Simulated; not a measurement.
Nudged elastic band run: HPt4Se8Cl

input.yaml

```yaml
crystal:
  lattice:
    - [7.5, 0.0, 0.0]
    - [-3.75, 6.495191, 0.0]
    - [0.0, 0.0, 14.9]
  atoms:
    - { symbol: Pt, position: [-0.03906883, -0.02457158, 0.17906921] }
    - { symbol: Se, position: [0.29551319, 0.14041225, 0.26234675] }
    - { symbol: Se, position: [0.1271173, 0.30771695, 0.09468428] }
    - { symbol: Pt, position: [-0.03969691, 0.47489121, 0.17869469] }
    - { symbol: Se, position: [0.29534903, 0.64427821, 0.26020008] }
    - { symbol: Se, position: [0.12415381, 0.80755128, 0.09347398] }
    - { symbol: Pt, position: [0.46151598, -0.02324265, 0.17623811] }
    - { symbol: Se, position: [0.79143711, 0.14047177, 0.2623738] }
    - { symbol: Se, position: [0.62824178, 0.31008662, 0.09472691] }
    - { symbol: Pt, position: [0.46107695, 0.47490427, 0.17871317] }
    - { symbol: Se, position: [0.79424791, 0.64197652, 0.26291475] }
    - { symbol: Se, position: [0.62976027, 0.80756345, 0.09350893] }
    - { symbol: Cl, position: [1.12614397, 0.30670932, 0.43474535] }
    - { symbol: H, position: [1.21100394, 0.47664209, 0.3846859] }
basis:
  ecutwfc: 420.0
kpoints:
  mp_grid: { grid: [2, 2, 1] }
hamiltonian:
  xc: lda
  pseudopotentials: { kind: paw, paw: { folder: soft_1 } }
scf:
  occupations: { method: gaussian, width: 0.05 }
  lower_state_search: "off"
neb:
  images: 7
  f_tol: 0.05
  initial_path: idpp
  max_iterations: 80
  spring: { min: 2.0, max: 10.0 }
  final_atoms:
    - { symbol: Pt, position: [-0.002988, -0.00276519, 0.16235295] }
    - { symbol: Se, position: [0.32052974, 0.18436066, 0.2519466] }
    - { symbol: Se, position: [0.1627014, 0.3313507, 0.07611746] }
    - { symbol: Pt, position: [-0.00298801, 0.49977719, 0.16235295] }
    - { symbol: Se, position: [0.32052972, 0.63616906, 0.2519466] }
    - { symbol: Se, position: [0.16454492, 0.83227245, 0.0802245] }
    - { symbol: Pt, position: [0.4901941, -0.00490296, 0.16087009] }
    - { symbol: Se, position: [0.8219431, 0.16097153, 0.23688228] }
    - { symbol: Se, position: [0.66527766, 0.33765256, 0.07672684] }
    - { symbol: Pt, position: [0.4981252, 0.49906259, 0.160169] }
    - { symbol: Se, position: [0.82979272, 0.66489634, 0.24601867] }
    - { symbol: Se, position: [0.66527764, 0.82762505, 0.07672684] }
    - { symbol: Cl, position: [0.82008833, 0.16004414, 0.38981117] }
    - { symbol: H, position: [1.24697122, 0.37348557, 0.29604196] }
  order_check: true
```

Launched with:

```bash
$ dft run input.yaml --threads 4 --pin off --max-ram 10240MiB --backend cpu --events-out ev --progress --plain --runs-dir out
```

Output, in part (warnings, iteration lines):

```
NEB end point (image 0): max|allowed force component| = 1.541e-2 eV/Å (the criterion of neb.relax_end_points is 1.000e-2)
NEB end point (image 8): max|allowed force component| = 9.700e-3 eV/Å (the criterion of neb.relax_end_points is 1.000e-2)
NEB iter   1: max|band force component| = 1.889e0 eV/Å  barrier→ = 2.3312 eV  barrier← = 0.3520 eV  Δτ_max = 0.2000 Å  (115 SCF iters)
NEB iter   2: max|band force component| = 1.483e0 eV/Å  barrier→ = 1.9870 eV  barrier← = 0.0078 eV  Δτ_max = 0.2000 Å  (72 SCF iters)
NEB iter   3: max|band force component| = 2.508e0 eV/Å  barrier→ = 2.0155 eV  barrier← = 0.0362 eV  Δτ_max = 0.1004 Å  (71 SCF iters)
NEB iter   4: max|band force component| = 6.517e-1 eV/Å  barrier→ = 1.8405 eV  barrier← = -0.1388 eV  CI = image 7  Δτ_max = 0.1829 Å  (66 SCF iters)
NEB iter   5: max|band force component| = 4.705e-1 eV/Å  barrier→ = 1.9260 eV  barrier← = -0.0532 eV  CI = image 7  Δτ_max = 0.2000 Å  (62 SCF iters)
NEB iter   6: max|band force component| = 3.279e-1 eV/Å  barrier→ = 1.9634 eV  barrier← = -0.0158 eV  CI = image 7  Δτ_max = 0.1978 Å  (65 SCF iters)
NEB iter   7: max|band force component| = 3.668e-1 eV/Å  barrier→ = 1.9566 eV  barrier← = -0.0227 eV  CI = image 7  Δτ_max = 0.1927 Å  (57 SCF iters)
NEB iter   8: max|band force component| = 4.906e-1 eV/Å  barrier→ = 1.9676 eV  barrier← = -0.0116 eV  CI = image 7  Δτ_max = 0.0956 Å  (64 SCF iters)
NEB iter   9: max|band force component| = 2.810e-1 eV/Å  barrier→ = 1.9593 eV  barrier← = -0.0199 eV  CI = image 7  Δτ_max = 0.0332 Å  (58 SCF iters)
NEB iter  10: max|band force component| = 1.832e-1 eV/Å  barrier→ = 1.9745 eV  barrier← = -0.0047 eV  CI = image 7  Δτ_max = 0.0300 Å  (51 SCF iters)
NEB iter  11: max|band force component| = 7.443e-2 eV/Å  barrier→ = 1.9780 eV  barrier← = -0.0013 eV  CI = image 7  Δτ_max = 0.0212 Å  (50 SCF iters)
NEB iter  12: max|band force component| = 5.639e-2 eV/Å  barrier→ = 1.9787 eV  barrier← = -0.0006 eV  CI = image 7  Δτ_max = 0.0103 Å  (44 SCF iters)
NEB iter  13: max|band force component| = 2.349e-2 eV/Å  barrier→ = 1.9791 eV  barrier← = -0.0002 eV  CI = image 7  CI's point: of a kind that is not told: the force calls were inconclusive, a negative curvature could not be distinguished from the path's own, the only one lies far off the path, or fixed occupations may fill a level only in part  Δτ_max = 0.0000 Å  (357 SCF iters)
```

The run converged. The highest image is an end point: on this band no image between the ends rises above it. Limits of this set-up: coarse k mesh, slab without dipole correction, no dispersion correction for a molecule that may bind weakly, PAW files made for another functional.

Final band (atoms are numbered from 1 in the order of the input):

```
image  path coordinate (Å)  energy (eV)  Cl13–H14 (Å)  Se8–Cl13 (Å)
    0                 0.00         0.00          1.33          3.36
    1                 0.47         0.04          1.33          3.12
    2                 0.94         0.26          1.35          2.87
    3                 1.42         1.01          1.60          2.62
    4                 1.89         1.38          2.13          2.44
    5                 2.36         1.51          2.56          2.36
    6                 2.84         1.64          2.96          2.31
    7                 3.31         1.98          3.10          2.28
    8                 3.33         1.98          3.10          2.28
```

Time of the run: 9 min on 4 threads of AMD EPYC 7R43 64-Core Processor (Zen 3) (shared host), peak memory 3.9 GiB.
